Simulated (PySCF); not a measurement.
C2H6MgO. Atoms are numbered in the order given.

```xyz
10

Mg     0.1636    -0.7383     0.0000
C      0.6394     1.3005     0.0000
C     -0.5611     2.2636     0.0000
H      1.2814     1.5134    -0.8758
H      1.2814     1.5134     0.8758
H     -1.2060     2.1221     0.8848
H     -1.2060     2.1221    -0.8848
H     -0.2548     3.3256     0.0000
O     -0.2338    -2.4663     0.0000
H     -0.4588    -3.3915     0.0000
```
Charge 0, spin multiplicity 1.

The structure is a stationary point at ωB97X-D3(BJ)/def2-SVP. Other conformers were not sampled.

All values below come from r2SCAN/def2-TZVP (PySCF).

ESP charges are fitted to the potential on shells at 1.4 to 2.0 van der Waals radii. Atomic charges (e):

```csv
atom,IAO,meta-Löwdin,ESP fit
Mg1,[?],1.39,0.99
C2,[?],-0.74,-0.48
C3,-0.41,-0.33,0.09
H4,0.12,0.10,0.04
H5,0.12,0.10,0.04
H6,[?],0.10,-0.03
H7,[?],0.10,-0.03
H8,[?],0.10,0.00
O9,-1.26,-1.17,-1.11
H10,0.37,0.35,0.48
```

**Question.** What belongs in the gaps? (The exact figures need the calculation; the answer reports its results.)

**Answer.** 
- Mg1, IAO: 1.52
- C2, IAO: -0.85
- H6, IAO: 0.13
- H7, IAO: 0.13
- H8, IAO: 0.13
